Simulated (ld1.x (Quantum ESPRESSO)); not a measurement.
# erbium (Er): PAW pseudisation with LDA (PZ), scalar-relativistic reference atom.

* Element: erbium (Er)
* Generator: ld1.x (Quantum ESPRESSO) 7.5
* Type: PAW
* Functional: LDA (PZ)
* Relativity: scalar-relativistic
* Frozen core: [Kr] 4d10 5s2
* Valence charge: 20
* Reference configuration: 4f12 5p6 5d0 6s1 6p0 (charge +1)
* Partial waves: 6s (bound): rcut 2.50, rcutus 2.95 bohr; 6s channel at 1.05 Ry: rcut 2.50, rcutus 2.95 bohr; 5p (bound): rcut 1.95, rcutus 2.25 bohr; 6p (bound, empty): rcut 1.95, rcutus 2.25 bohr; 5d (bound, empty): rcut 2.75, rcutus 3.75 bohr; 5d channel at 0.75 Ry: rcut 2.75, rcutus 3.75 bohr; 4f (bound): rcut 0.95, rcutus 1.05 bohr; 4f channel at 1.65 Ry: rcut 0.95, rcutus 1.05 bohr
* Local potential: all-electron potential smoothed inside 1.85 bohr (lloc = -1)
* Core correction: Bessel-smoothed model core inside 0.75 bohr
* Augmentation charge: PSQ, inside the norm-conserving radii

All-electron outer shells of the reference configuration (LDA (PZ), scalar-relativistic, ld1.x):

```csv
shell,level (eV),outermost node (bohr),outermost maximum (bohr)
4d,-171.85,0.25,0.51
5s,-58.76,0.60,1.11
5p,-33.24,0.65,1.28
4f,-10.02,–,0.51
6s,-9.34,1.51,3.14
5d,-6.95,0.73,2.00
6p,-5.62,1.84,4.08
```

(1) Does this generation succeed?

Answers

(1) No. ld1.x (Quantum ESPRESSO) 7.5 stopped with "run_pseudo: Errors in PS-KS equation": the pseudo-atom solver did not find the valence states with the expected number of nodes, which is the usual sign of a ghost state. Before that it printed "Warning: n=1, l=0 expected 0 nodes, found 1".

Cost: the calculation behind this lasted 0.84 s of wall time on one thread (processor not recorded).
